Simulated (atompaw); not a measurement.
u(r) = r·R(r): atom against pseudo-atom (Ra (Z = 88))

Columns: radius, all-electron u(r) and pseudo u(r) of the 7p shell (level -1.01 eV) of radium in the configuration [Xe] 4f14 5d10 6s2 6p6 6d0 7s2 7p0; PBE, scalar-relativistic, PAW (atompaw) scheme, atompaw 4.2.0.5.

| r (bohr) | all-electron | pseudo |
| --- | --- | --- |
| 0.115 | 0.0499 | -0.0004 |
| 0.231 | -0.0508 | -0.0015 |
| 0.346 | -0.0515 | -0.0033 |
| 0.462 | 0.0338 | -0.0058 |
| 0.577 | 0.0950 | -0.0090 |
| 0.692 | 0.1038 | -0.0129 |
| 0.808 | 0.0714 | -0.0174 |
| 0.923 | 0.0185 | -0.0224 |
| 1.038 | -0.0387 | -0.0278 |
| 1.154 | -0.0908 | -0.0335 |
| 1.269 | -0.1317 | -0.0393 |
| 1.385 | -0.1604 | -0.0450 |
| 1.500 | -0.1766 | -0.0502 |
| 1.615 | -0.1819 | -0.0545 |
| 1.731 | -0.1775 | -0.0576 |
| 1.846 | -0.1654 | -0.0588 |
| 1.962 | -0.1469 | -0.0575 |
| 2.077 | -0.1239 | -0.0532 |
| 2.192 | -0.0974 | -0.0454 |
| 2.308 | -0.0684 | -0.0333 |
| 2.423 | -0.0382 | -0.0170 |
| 2.538 | -0.0073 | 0.0037 |
| 2.654 | 0.0241 | 0.0285 |
| 2.769 | 0.0548 | 0.0559 |
| 2.885 | 0.0851 | 0.0852 |
| 3.000 | 0.1142 | 0.1142 |

(1) How many radial nodes do the two functions have?

(2) Is the pseudo-wave norm-conserving?

Results:

(1) The all-electron 7p function has n − l − 1 = 5 (the table is too coarse to show those close to the nucleus); the pseudo-wave has 1, since 1 lower shell of the same l stays in the valence.

(2) No, it belongs to a PAW set: the norm inside the radius is not constrained, and the difference is carried by the augmentation charge.

Run time: the atompaw run behind this took 9.7 s of wall time on one thread (processor not recorded).
